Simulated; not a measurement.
Li, 3 electrons, occupied as [He] 2s1. All-electron calculation, non-relativistic Kohn-Sham, LDA (Slater exchange, Perdew-Zunger correlation), spin-polarised, spherical densities, point nucleus; open shells are filled with parallel spins first. Program: a radial shooting solver on a logarithmic mesh with Libxc functionals.

Unscreened Slater integrals over Kohn-Sham orbitals (eV). They are taken over the spin-up orbitals.

\begin{tabular}{lr}
integral & value \\ \hline
F0(2s,2s) & 6.4521 \\
F0(2s,1s) & 9.0339 \\
G0(2s,1s) & 0.51618 \\
F0(1s,1s) & 43.875 \\
\end{tabular}

Run time: the calculation behind this took 0.03 s on one thread (processor not recorded).
